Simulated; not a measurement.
Db82+, 23 electrons, occupied as [Ar] 3d5. All-electron calculation, scalar-relativistic Kohn-Sham, PBEsol, spin-polarised, spherical densities, finite nucleus; open shells are filled with parallel spins first (spin-orbit coupling, left out, can overturn this in heavy ions); Fermi nuclear charge, rms radius 5.96 fm (estimated from 0.836 A^(1/3) + 0.57 fm). Program: a radial shooting solver on a logarithmic mesh with Libxc functionals.

Normalised radial functions P(r) = r R(r), r in bohr:

```
   r/bohr * 3d up (the largest magnitude, 3.13, reaches the edge; | marks zero)
0.0005297 *
0.0006575 *
 0.000816 *
 0.001013 *
 0.001247 *
 0.001547 *
 0.001921 *
 0.002365 *
 0.002935 *
 0.003642 *
 0.004521 *
 0.005566 *
 0.006908 |*
 0.008573 |*
  0.01064 | *
   0.0131 |  *
  0.01626 |   *
  0.02018 |      *
  0.02504 |          *
  0.03083 |                *
  0.03827 |                       *
   0.0475 |                                 *
  0.05848 |                                          *
  0.07258 |                                                  *
  0.09007 |                                                      *
   0.1118 |                                                   *
   0.1376 |                                          *
   0.1708 |                             *
    0.212 |               *
   0.2631 |      *
    0.324 | *
   0.4021 *
```

3d up: eigenvalue -11544.8 eV, 0 radial nodes, <r> = 0.110 bohr, 90 % of the charge inside 0.169 bohr.

The run behind this took 0.1 s of wall time on one thread (processor not recorded).
